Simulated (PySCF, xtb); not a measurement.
In(Cl)2(NHMe) (CH₄Cl₂InN), SMILES C[NH][In]([Cl])[Cl].

xtb 6.7.1 with GFN2-xTB at its own geometry gives an orbital gap of 2.13 eV and a dipole moment of 3.14 D.

Coordinates come from a r2SCAN-D4/def2-SVP optimisation. The structure was generated by enumeration; whether it is a known compound was not checked. The def2 effective core potentials stand for the cores of In; spin–orbit coupling is left out. One conformer was computed; it need not be the lowest.

Task: What does PBE/def2-TZVP (PySCF) give? (An estimate is asked for; the answer gives what the named calculation found.)

Result: gap 2.82 eV (levels -5.93 and -3.11 eV), dipole 3.26 D.
